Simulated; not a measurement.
Born–Oppenheimer molecular dynamics of ClFH4OSi2 (9 atoms, charge 0, multiplicity 1). It goes on from the last frame of an earlier run, with new velocities.

Method: RKS PBE-D4/6-31G*.

```json
{
 "ensemble": "NVE (velocity Verlet)",
 "time step": "0.5 fs",
 "steps asked": "150",
 "starting velocities drawn for": "1000 K",
 "seed": "47639"
}
```

First frame:

```xyz
9
Properties=species:S:1:pos:R:3
Si 0.189 -0.137 0.115
H 0.265 0.196 1.581
O 1.439 -0.715 -0.575
Si 2.933 -1.214 -1.357
H 2.734 -0.638 -2.692
H 4.059 -0.311 -0.876
H 2.919 -2.640 -1.319
Cl -0.295 1.410 -1.210
F -0.816 -1.251 0.189
```

**Question.** What does the run give?

**Answer.** All steps were run.

- steps done: 150
- time covered: 75 fs
- mean temperature over the second half: 1139 K
- spread of the potential energy over the second half: 19.9 meV per atom
- mean potential energy of the second half above the start: -14.0 meV per atom

The conserved energy stayed within 0.2 meV per atom of its start (net change 0.038 meV per atom), so the integration is sound. A run of 0.075 ps of so small a system gives no equilibrium averages.

**Question.** What happens to the structure?

**Answer.** The same pairs are bonded in the first frame and the last. Pairs count as bonded within 1.25 times the sum of covalent radii (0.12 Å more for H–H). Another seed would give other details.

**Question.** How do temperature and energy run in time?

**Answer.** 
| time (fs) | T (K) | potential energy less start (eV) | conserved less start (meV/atom) |
| --- | --- | --- | --- |
| 0 | 1000 | 0.000 | 0.00 |
| 3.5 | 722 | 0.252 | 0.07 |
| 7 | 978 | 0.020 | 0.00 |
| 10.5 | 1334 | -0.303 | -0.13 |
| 14 | 1195 | -0.177 | 0.03 |
| 17.5 | 1126 | -0.115 | -0.07 |
| 21 | 755 | 0.222 | 0.05 |
| 24.5 | 717 | 0.256 | 0.04 |
| 28 | 993 | 0.007 | 0.06 |
| 31.5 | 1627 | -0.569 | -0.16 |
| 35 | 1536 | -0.486 | -0.07 |
| 38.5 | 1013 | -0.011 | 0.07 |
| 42 | 981 | 0.017 | -0.03 |
| 45.5 | 1216 | -0.195 | 0.04 |
| 49 | 1593 | -0.538 | -0.13 |
| 52.5 | 1278 | -0.251 | 0.01 |
| 56 | 1021 | -0.019 | 0.01 |
| 59.5 | 917 | 0.076 | 0.09 |
| 63 | 1288 | -0.261 | -0.13 |
| 66.5 | 1236 | -0.214 | -0.02 |
| 70 | 1018 | -0.016 | 0.03 |
| 73.5 | 963 | 0.033 | -0.09 |

Run time: 3.1 min on 2 threads of Intel(R) Xeon(R) 6975P-C (Granite Rapids), on a shared host, peak memory 0.14 GiB.
